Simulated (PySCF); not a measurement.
Input for PySCF:
```python
from pyscf import gto, scf, mp

mol = gto.Mole()
mol.atom = '''
    C    -1.614984   -0.561330    0.305070
    C    -0.178735   -0.140469    0.510168
    Cl    0.918676   -1.178009   -0.437013
    Cl    0.053482    1.555517    0.012515
    H    -1.889725   -0.475870   -0.743393
    H    -1.741539   -1.594524    0.620602
    H    -2.270123    0.075505    0.895238
    H     0.136999   -0.211960    1.552579
'''
mol.basis = 'cc-pvdz'
mol.charge = 0
mol.spin = 0
mol.verbose = 4
mol.max_memory = 1800
mol.build()

mf = scf.RHF(mol)
mf.kernel()

pt = mp.MP2(mf, frozen=12)
pt.kernel()
print('E(MP2) = %.10f' % pt.e_tot)
```

### Question
What is the computed SCF-reference Mulliken (on the basis functions themselves) charges in atom order (PySCF with MP2/cc-pVDZ)?

### Answer
C1 0.03, C2 -0.14, Cl3 -0.10, Cl4 -0.10, H5 0.07, H6 0.06, H7 0.06, H8 0.12

### Question
What is the computed MP2 correlation energy (MP2/cc-pVDZ)?

### Answer
-0.5602 Eh

### Question
Estimate the SCF-reference HOMO-LUMO gap that MP2/cc-pVDZ returns for this input.

### Answer
16.12 eV
